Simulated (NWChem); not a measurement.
System: BNH₆O; SMILES of its parts OB.N

```xyz
9

B     -0.6501     0.2164     0.0120
H     -1.3096     0.0803     1.0430
H     -1.3192     0.1421    -1.0226
O      0.3235     1.2578     0.0750
H      0.3782     1.7261    -0.7591
N      0.2321    -1.2192     0.0042
H      0.8228    -1.2995    -0.8246
H     -0.3787    -2.0351     0.0521
H      0.8440    -1.2242     0.8217
```
Atoms are numbered in this order, from 1.

Results from NWChem. Medium grid unless said otherwise, to which SCAN and Minnesota functionals are sensitive. All runs use the structure optimised with PBE0/def2-SVP.

**Question.** Among these, which level gives the lowest value of “dipole (D)”?
A) Hartree-Fock/def2-SVP
B) LDA (Slater exchange, VWN5)/def2-SVP
C) KT2/def2-SVP
D) B3LYP/def2-SVP

**Answer.** C, KT2/def2-SVP. Values: KT2/def2-SVP 4.88; LDA (Slater exchange, VWN5)/def2-SVP 5.04; B3LYP/def2-SVP 5.04; Hartree-Fock/def2-SVP 5.24
